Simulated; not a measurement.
`F[SiH2]I` + `CN[SiH2]F` → `CN([SiH2]F)[SiH2]F` + HI  (ligand exchange at the Si–I bond)

Isolated molecules relaxed with PBE0-D4/def2-TZVP; ΔE leaves out vibrations. CBS: MP2 limit from def2 TZ/QZ plus the TZ coupled-cluster correction, frozen cores. Functionals use def2-TZVPP. B3LYP here is the variant with VWN-RPA as its local correlation; programs differ in this. Elements past krypton have def2 core potentials. For I outer-core shells are correlated without core-valence functions, which leaves a few kJ/mol of doubt a bond. Each species was taken in one conformer, which may not be the lowest.

```csv
level,ΔE (kJ/mol),difference from CCSD(T)/CBS
PBE0-D4,19.5,6.2
B3LYP-D4,11.7,-1.6
ωB97M-V,11.3,-2.0
B2PLYP,14.7,1.4
PBE,25.5,12.2
r2SCAN,18.1,4.8
PBE0,24.1,10.8
B3LYP,19.5,6.2
MP2/def2-TZVPP,10.4,-2.9
SCS-MP2/def2-TZVPP,8.5,-4.8
CCSD/def2-TZVPP,5.6,-7.7
CCSD(T)/def2-TZVPP,4.5,-8.8
HF/def2-QZVPP,17.7,4.4
SCS-MP2/def2-QZVPP,13.3,0.0
HF/CBS(def2),17.7,4.4
CCSD/CBS(def2),14.4,1.1
CCSD(T)/CBS,13.3,0
```

Largest T1 diagnostic among the species: 0.012.

The D4 term adds −7.8 kJ/mol with B3LYP and −4.6 kJ/mol with PBE0; it sums over pairs of atoms, weighted by their polarisabilities, and B3LYP, whose exchange is more repulsive, gets the larger term. In def2-TZVPP, CCSD(T) changes the Hartree–Fock value by −13.6 kJ/mol (the triples alone add −1.1 kJ/mol) and MP2 changes it by −7.6 kJ/mol.

CCSD(T)/CBS has its own doubt, a few kJ/mol and more with outer-core shells, so smaller differences from it don't rank the levels.

Wall times of runs on species here (2 to 13 atoms): PBE0-D4/def2-TZVPP single point (4 runs), 0.35 to 11 s each on 2 threads, plus one NVIDIA H100 GPU for one of the runs; PBE0-D4/def2-TZVP relaxation (4 runs), 2 s to 2.1 min each on 2 threads, plus one NVIDIA H100 GPU for one of the runs. The processor was AMD EPYC 7R13 (where recorded). Some hosts and some GPUs were shared, so the times are rough. The program was a development build.
